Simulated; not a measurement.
The mercury ion Hg4+, configuration [Xe] 4f14 5d8 (the NIST ground configuration).

Method: scalar-relativistic Kohn-Sham, SCAN, spin-polarised, spherical densities, finite nucleus; open shells are filled with parallel spins first (spin-orbit coupling, left out, can overturn this in heavy ions); meta-GGA in the generalised Kohn-Sham scheme; Fermi nuclear charge, rms radius 5.4648 fm; computed with a radial shooting solver on a logarithmic mesh with Libxc functionals.

Energy parts (Ry):
total: -39233.4991
kinetic: 44019.2323
electron-nucleus: -97436.2096
Hartree: 14923.7352
exchange-correlation: -740.2570

Orbitals (lengths in bohr, moments of r in powers of bohr; r(max) is where P^2 peaks):
| orbital | occ. | eigenvalue (Ry) | <r> | <r^4> | r(max) |
|---|---|---|---|---|---|
| 1s up | 1 | -6121.560 | 0.01659 | 3.999e-07 | 0.01022 |
| 1s down | 1 | -6121.559 | 0.01659 | 3.999e-07 | 0.01022 |
| 2s up | 1 | -1090.212 | 0.06990 | 0.00005821 | 0.05910 |
| 2s down | 1 | -1090.202 | 0.06990 | 0.00005821 | 0.05910 |
| 2p up | 3 | -940.5427 | 0.06328 | 0.00004764 | 0.04906 |
| 2p down | 3 | -940.5327 | 0.06328 | 0.00004764 | 0.04906 |
| 3s up | 1 | -262.5373 | 0.1805 | 0.002094 | 0.1665 |
| 3s down | 1 | -262.5328 | 0.1805 | 0.002094 | 0.1665 |
| 3p up | 3 | -219.0486 | 0.1821 | 0.002318 | 0.1662 |
| 3p down | 3 | -219.0430 | 0.1821 | 0.002318 | 0.1662 |
| 3d up | 5 | -173.1552 | 0.1651 | 0.001788 | 0.1357 |
| 3d down | 5 | -173.1452 | 0.1651 | 0.001788 | 0.1357 |
| 4s up | 1 | -61.13940 | 0.3990 | 0.04649 | 0.3758 |
| 4s down | 1 | -61.12038 | 0.3991 | 0.04648 | 0.3758 |
| 4p up | 3 | -46.81518 | 0.4250 | 0.06222 | 0.3956 |
| 4p down | 3 | -46.79793 | 0.4250 | 0.06217 | 0.3956 |
| 4d up | 5 | -29.74374 | 0.4488 | 0.08567 | 0.4027 |
| 4d down | 5 | -29.72444 | 0.4487 | 0.08544 | 0.4028 |
| 4f up | 7 | -10.89415 | 0.4823 | 0.1590 | 0.3670 |
| 4f down | 7 | -10.86994 | 0.4815 | 0.1567 | 0.3670 |
| 5s up | 1 | -12.63480 | 0.9017 | 1.193 | 0.8272 |
| 5s down | 1 | -12.49926 | 0.8980 | 1.175 | 0.8247 |
| 5p up | 3 | -8.76549 | 1.028 | 2.091 | 0.9280 |
| 5p down | 3 | -8.60751 | 1.025 | 2.078 | 0.9257 |
| 5d up | 5 | -4.29535 | 1.329 | 6.571 | 1.127 |
| 5d down | 3 | -4.14539 | 1.337 | 6.817 | 1.124 |

The highest occupied level is 5d down at -56.401 eV. Summed over all electrons, <r^2> = 33.72 bohr^2, which gives a Langevin (diamagnetic) susceptibility term of -26.7 x 10^-6 cm^3/mol. The spin density at the nucleus is -19.31 e/bohr^3 (1s -0.40, 2s -0.53, 3s -0.06, 4s 3.86, 5s -22.18). For comparison, the ionisation energy in NIST's Atomic Spectra Database is 61.2 eV (measured). In exact Kohn-Sham theory the highest level is minus the ionisation energy, but local and semilocal functionals leave it too shallow, through self-interaction and a potential that decays too fast; potentials with the right tail come closer.

Cost: the calculation behind this needed 0.31 s (wall time) on one thread (processor not recorded).
